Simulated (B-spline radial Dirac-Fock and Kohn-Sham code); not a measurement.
Electron momentum distribution of Fr⁸⁴⁺: Compton profiles

System: Fr⁸⁴⁺ in the configuration [He] 2s1.

The computed values come from an atomic code on a B-spline grid: the impulse approximation on Dirac-Fock densities. pz is in atomic units of momentum; subshell profiles are per electron, for a selection of subshells; open shells are spread over both j values by their weights.

| pz | J total | J 1s1/2 | J 2s1/2 |
| --- | --- | --- | --- |
| 6.3 | 0.04007 | 0.00795 | 0.0242 |
| 9.2 | 0.03673 | 0.00784 | 0.0211 |
| 13 | 0.03159 | 0.00764 | 0.0163 |
| 19 | 0.02375 | 0.00721 | 0.00933 |
| 28 | 0.01586 | 0.00638 | 0.00310 |
| 41 | 0.01091 | 0.00503 | 0.000844 |
| 60 | 0.007239 | 0.00326 | 0.000719 |
| 88 | 0.003632 | 0.00160 | 0.000435 |
| 130 | 0.001292 | 0.000573 | 0.000146 |

Question: What is the peak value J(0), and which subshell contributes most to it?

Answer: J(0) = 0.04345. The 2s1/2 subshell gives the largest part, 63 %.

Mean momentum ⟨p⟩ by subshell (a.u.): 1s1/2 101, 2s1/2 37.8.
